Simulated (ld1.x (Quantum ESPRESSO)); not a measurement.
PBE RRKJ dataset for I (Z = 53), scalar-relativistic all-electron reference.

Input for ld1.x (Quantum ESPRESSO) 7.5:

```
&input
   title='I', zed=53., rel=1, dft='PBE', iswitch=3,
   config='[Kr] 4d10 5s2 5p5',
   nld=3, rlderiv=1.65, eminld=-15.0, emaxld=5.0, deld=0.04
 /
 &inputp
   pseudotype=2, tm=.false., lloc=0,
   nlcc=.true., new_core_ps=.true., rcore=0.70,
   file_pseudopw='I.UPF', file_wfcaegen='ae.wfc', file_wfcncgen='nc.wfc', file_beta='beta', file_chi='chi'
 /
3
4P  2  1   6.00   0.00  1.05  1.05  0.0
4D  3  2  10.00   0.00  1.50  1.50  0.0
4S  1  0   2.00   0.00  0.90  0.90  0.0
 &test
   configts(1)='4s2 4p6 4d10 5s2 5p5'
 /
```

Command:

```bash
ld1.x < I.in > I.out
```

Output (shortened: banner, matrices, multipoles, cross overlaps and the repeated all-electron block are left out):

```
Program LD1 v.7.5
     --------------------------- All-electron run ----------------------------

     I
     scalar relativistic calculation

     atomic number is 53.00
     dft =PBE   lsd =0 sic =0 latt =0  beta=0.20 tr2=1.0E-14
     Exchange-correlation= PBE
                           (   1   4   3   4   0   0   0)
     mesh =1247 r(mesh) =  99.95380 a.u. xmin = -7.00 dx = 0.01250
     1 Ry =  13.60569312 eV, c = 137.03599908

     n l     nl                  e(Ry)          e(Ha)          e(eV)
     1 0     1S 1( 2.00)     -2424.3583     -1212.1792    -32985.0753
     2 0     2S 1( 2.00)      -374.5694      -187.2847     -5096.2757
     2 1     2P 1( 6.00)      -336.1798      -168.0899     -4573.9590
     3 0     3S 1( 2.00)       -75.5998       -37.7999     -1028.5883
     3 1     3P 1( 6.00)       -63.1611       -31.5805      -859.3504
     4 0     4S 1( 2.00)       -13.2735        -6.6367      -180.5947
     4 1     4P 1( 6.00)        -9.3762        -4.6881      -127.5694
     3 2     3D 1(10.00)       -44.5378       -22.2689      -605.9680
     4 2     4D 1(10.00)        -3.6954        -1.8477       -50.2791
     5 0     5S 1( 2.00)        -1.2794        -0.6397       -17.4072
     5 1     5P 1( 5.00)        -0.5208        -0.2604        -7.0858

     final scf error:  6.9E-15 reached in  24 iterations

     Etot =  -14232.800439 Ry,   -7116.400219 Ha, -193647.115053 eV

     Ekin =   14939.887313 Ry,    7469.943657 Ha,  203267.522078 eV
     Encl =  -34438.631382 Ry,  -17219.315691 Ha, -468561.450163 eV
     Eh   =    5627.968328 Ry,    2813.984164 Ha,   76572.409982 eV
     Exc  =    -362.024698 Ry,    -181.012349 Ha,   -4925.596949 eV

     normalization and overlap integrals

     s(1S/1S) =  1.000000  <r> =   0.0272  <r2> =    0.0010  r(max) =   0.0175
     s(2S/2S) =  1.000000  <r> =   0.1172  <r2> =    0.0162  r(max) =   0.0995
     s(2P/2P) =  1.000000  <r> =   0.1025  <r2> =    0.0128  r(max) =   0.0794
     s(3S/3S) =  1.000000  <r> =   0.3141  <r2> =    0.1127  r(max) =   0.2843
     s(3P/3P) =  1.000000  <r> =   0.3121  <r2> =    0.1130  r(max) =   0.2807
     s(4S/4S) =  1.000000  <r> =   0.7400  <r2> =    0.6185  r(max) =   0.6820
     s(4P/4P) =  1.000000  <r> =   0.7920  <r2> =    0.7147  r(max) =   0.7169
     s(3D/3D) =  1.000000  <r> =   0.2886  <r2> =    0.0986  r(max) =   0.2327
     s(4D/4D) =  1.000000  <r> =   0.9213  <r2> =    0.9944  r(max) =   0.7825
     s(5S/5S) =  1.000000  <r> =   1.9657  <r2> =    4.3827  r(max) =   1.6984
     s(5P/5P) =  1.000000  <r> =   2.4752  <r2> =    7.0926  r(max) =   2.0233

     ------------------------ End of All-electron run ------------------------

     --------------------- Generating NC pseudopotential ---------------------

      Generating local pot.: lloc=0, matching radius rcloc =   0.9000

      Computing core charge for nlcc:

       r > 0.71 : true rho core
      Core charge pseudized with two Bessel functions
      Integrated core pseudo-charge :  11.93

      Wfc   4P  rcut= 1.056  Estimated cut-off energy=      162.97 Ry
      This function has    0 nodes for 0 < r <    1.056

      Wfc   4D  rcut= 1.499  Estimated cut-off energy=      106.67 Ry
      This function has    0 nodes for 0 < r <    1.499

     ------------------- End of pseudopotential generation -------------------

     Computing logarithmic derivative in   1.64621
     Computing logarithmic derivative in   1.64621
     Computing the partial wave expansion
       no projector for channel:   0
     R is outside the sphere for l=    1 j= 0.00
     R is outside the sphere for l=    2 j= 0.00

     ---------------------- Testing the pseudopotential ----------------------

     I
     scalar relativistic calculation

     atomic number is 53.00   valence charge is 25.00
     dft =PBE   lsd =0 sic =0 latt =0  beta=0.20 tr2=1.0E-14
     mesh =1247 r(mesh) =  99.95380 xmin = -7.00 dx = 0.01250

     n l     nl             e AE (Ry)        e PS (Ry)    De AE-PS (Ry)
     1 0     4S   1( 2.00)      -13.27346      -13.27364        0.00018
     2 1     4P   1( 6.00)       -9.37618       -9.37619        0.00001
     3 2     4D   1(10.00)       -3.69545       -3.69545        0.00000
     2 0     5S   1( 2.00)       -1.27940       -1.34083        0.06143  !
     3 1     5P   1( 5.00)       -0.52079       -0.54275        0.02196  !

     eps = 5.2E-15  iter = 19

     Etot =  -14232.800439 Ry,   -7116.400219 Ha, -193647.115053 eV
     Etotps =  -613.755291 Ry,    -306.877645 Ha,   -8350.566136 eV

     Ekin =     207.526442 Ry,     103.763221 Ha,    2823.541087 eV
     Encl =   -1209.176541 Ry,    -604.588270 Ha,  -16451.684945 eV
     Ehrt =     479.785490 Ry,     239.892745 Ha,    6527.814144 eV
     Ecxc =     -70.060650 Ry,     -35.030325 Ha,    -953.223710 eV
     (Ecc =     -20.111423 Ry,     -10.055711 Ha,    -273.629845 eV)
     Epseu=     -21.830032 Ry,     -10.915016 Ha,    -297.012711 eV

     ---------------------- End of pseudopotential test ----------------------
```

The potential misses its own reference levels by up to 0.8 eV. ld1.x takes every shell without a wave as core, so the model core holds the 5p, 5s electrons as well and exchange and correlation see them twice. This cancels in the reference configuration, but the file is broken for other ones, and its errors say nothing about a proper core correction.

Generation and configuration tests took about 3.4 s on one core of a shared server CPU.

Transferability test of the new file with ld1.x, input:

```
&input
   title='I', zed=53., rel=1, dft='PBE', iswitch=2,
   config='[Kr] 4d10 5s2 5p5'
 /
 &test
   file_pseudo='I.UPF', nconf=8,
   configts(1)='4s2 4p6 4d10 5s2 5p5',
   configts(2)='4s2 4p6 4d10 5s2 5p4',
   configts(3)='4s2 4p6 4d10 5s2 5p3',
   configts(4)='4s2 4p6 4d10 5s2 5p2',
   configts(5)='4s1 4p6 4d10 5s2 5p5',
   configts(6)='4s2 4p6 4d10 5s2 5p4.5',
   configts(7)='4s2 4p5 4d10 5s2 5p5',
   configts(8)='4s2 4p6 4d10 5s1 5p6'
 /
```

```bash
ld1.x < I.test.in > I.test.out
```

Pseudopotential blocks of its output, shortened (energy terms left out):

```
     ---------------------- Testing the pseudopotential ----------------------

     n l     nl             e AE (Ry)        e PS (Ry)    De AE-PS (Ry)
     1 0     4S   1( 2.00)      -13.27346      -13.27364        0.00018
     2 1     4P   1( 6.00)       -9.37618       -9.37619        0.00001
     3 2     4D   1(10.00)       -3.69545       -3.69545        0.00000
     2 0     5S   1( 2.00)       -1.27940       -1.34083        0.06143  !
     3 1     5P   1( 5.00)       -0.52079       -0.54275        0.02196  !

     eps = 6.9E-15  iter = 23

     Etot =  -14232.800439 Ry,   -7116.400219 Ha, -193647.115053 eV
     Etotps =  -613.755289 Ry,    -306.877644 Ha,   -8350.566112 eV

     ---------------------- End of pseudopotential test ----------------------

          ---------------------- Testing the pseudopotential ----------------------

     n l     nl             e AE (Ry)        e PS (Ry)    De AE-PS (Ry)
     1 0     4S   1( 2.00)      -13.97663      -14.00106        0.02443  !
     2 1     4P   1( 6.00)      -10.07894      -10.10282        0.02388  !
     3 2     4D   1(10.00)       -4.39627       -4.41912        0.02284  !
     2 0     5S   1( 2.00)       -1.92933       -2.01694        0.08761  !
     3 1     5P   1( 4.00)       -1.12812       -1.17731        0.04919  !

     eps = 4.9E-15  iter = 18

     Etot =  -14231.982320 Ry,   -7115.991160 Ha, -193635.983973 eV
     Etotps =  -612.901642 Ry,    -306.450821 Ha,   -8338.951651 eV
     dEtot_ae =       0.818119 Ry
     dEtot_ps =       0.853647 Ry,   Delta E=      -0.035528 Ry

     ---------------------- End of pseudopotential test ----------------------

          ---------------------- Testing the pseudopotential ----------------------

     n l     nl             e AE (Ry)        e PS (Ry)    De AE-PS (Ry)
     1 0     4S   1( 2.00)      -14.77297      -14.82162        0.04864  !
     2 1     4P   1( 6.00)      -10.87440      -10.92190        0.04750  !
     3 2     4D   1(10.00)       -5.18798       -5.23296        0.04498  !
     2 0     5S   1( 2.00)       -2.64620       -2.76321        0.11701  !
     3 1     5P   1( 3.00)       -1.79929       -1.87940        0.08011  !

     eps = 4.8E-15  iter = 21

     Etot =  -14230.523651 Ry,   -7115.261826 Ha, -193616.137782 eV
     Etotps =  -611.378267 Ry,    -305.689134 Ha,   -8318.225086 eV
     dEtot_ae =       2.276787 Ry
     dEtot_ps =       2.377022 Ry,   Delta E=      -0.100234 Ry

     ---------------------- End of pseudopotential test ----------------------

          ---------------------- Testing the pseudopotential ----------------------

     n l     nl             e AE (Ry)        e PS (Ry)    De AE-PS (Ry)
     1 0     4S   1( 2.00)      -15.64677      -15.71989        0.07313  !
     2 1     4P   1( 6.00)      -11.74675      -11.81790        0.07115  !
     3 2     4D   1(10.00)       -6.05451       -6.12125        0.06674  !
     2 0     5S   1( 2.00)       -3.41498       -3.56561        0.15062  !
     3 1     5P   1( 2.00)       -2.52054       -2.63628        0.11573  !

     eps = 9.7E-15  iter = 18

     Etot =  -14228.368071 Ry,   -7114.184035 Ha, -193586.809613 eV
     Etotps =  -609.124604 Ry,    -304.562302 Ha,   -8287.562435 eV
     dEtot_ae =       4.432368 Ry
     dEtot_ps =       4.630685 Ry,   Delta E=      -0.198317 Ry

     ---------------------- End of pseudopotential test ----------------------

          ---------------------- Testing the pseudopotential ----------------------

     n l     nl             e AE (Ry)        e PS (Ry)    De AE-PS (Ry)
     1 0     4S   1( 1.00)      -14.67925      -14.69349        0.01425  !
     2 1     4P   1( 6.00)      -10.74489      -10.75647        0.01158  !
     3 2     4D   1(10.00)       -4.98185       -4.97198       -0.00987  !
     2 0     5S   1( 2.00)       -2.09688       -2.18561        0.08873  !
     3 1     5P   1( 5.00)       -1.23731       -1.28230        0.04500  !

     eps = 4.0E-15  iter = 17

     Etot =  -14218.842605 Ry,   -7109.421302 Ha, -193457.209045 eV
     Etotps =  -599.782929 Ry,    -299.891465 Ha,   -8160.462473 eV
     dEtot_ae =      13.957834 Ry
     dEtot_ps =      13.972360 Ry,   Delta E=      -0.014526 Ry

     ---------------------- End of pseudopotential test ----------------------

          ---------------------- Testing the pseudopotential ----------------------

     n l     nl             e AE (Ry)        e PS (Ry)    De AE-PS (Ry)
     1 0     4S   1( 2.00)      -13.61202      -13.62433        0.01231  !
     2 1     4P   1( 6.00)       -9.71458       -9.72657        0.01198  !
     3 2     4D   1(10.00)       -4.03310       -4.04461        0.01152  !
     2 0     5S   1( 2.00)       -1.59469       -1.66885        0.07416  !
     3 1     5P   1( 4.50)       -0.81530       -0.85045        0.03515  !

     eps = 7.6E-15  iter = 19

     Etot =  -14232.467336 Ry,   -7116.233668 Ha, -193642.582956 eV
     Etotps =  -613.407849 Ry,    -306.703924 Ha,   -8345.838948 eV
     dEtot_ae =       0.333103 Ry
     dEtot_ps =       0.347440 Ry,   Delta E=      -0.014337 Ry

     ---------------------- End of pseudopotential test ----------------------

          ---------------------- Testing the pseudopotential ----------------------

     n l     nl             e AE (Ry)        e PS (Ry)    De AE-PS (Ry)
     1 0     4S   1( 2.00)      -14.64197      -14.65379        0.01182  !
     2 1     4P   1( 5.00)      -10.71152      -10.72198        0.01046  !
     3 2     4D   1(10.00)       -4.95516       -4.94910       -0.00606  !
     2 0     5S   1( 2.00)       -2.09515       -2.18264        0.08749  !
     3 1     5P   1( 5.00)       -1.23657       -1.28108        0.04451  !

     eps = 6.3E-15  iter = 12

     Etot =  -14222.775261 Ry,   -7111.387630 Ha, -193510.715557 eV
     Etotps =  -603.717348 Ry,    -301.858674 Ha,   -8213.992965 eV
     dEtot_ae =      10.025178 Ry
     dEtot_ps =      10.037941 Ry,   Delta E=      -0.012763 Ry

     ---------------------- End of pseudopotential test ----------------------

          ---------------------- Testing the pseudopotential ----------------------

     n l     nl             e AE (Ry)        e PS (Ry)    De AE-PS (Ry)
     1 0     4S   1( 2.00)      -13.37449      -13.37843        0.00394
     2 1     4P   1( 6.00)       -9.47631       -9.47941        0.00311
     3 2     4D   1(10.00)       -3.79157       -3.79357        0.00200
     2 0     5S   1( 1.00)       -1.33222       -1.39539        0.06317  !
     3 1     5P   1( 6.00)       -0.55997       -0.58121        0.02123  !

     eps = 2.1E-15  iter = 12

     Etot =  -14232.034993 Ry,   -7116.017496 Ha, -193636.700626 eV
     Etotps =  -612.949082 Ry,    -306.474541 Ha,   -8339.597110 eV
     dEtot_ae =       0.765446 Ry
     dEtot_ps =       0.806207 Ry,   Delta E=      -0.040760 Ry

     ---------------------- End of pseudopotential test ----------------------
```
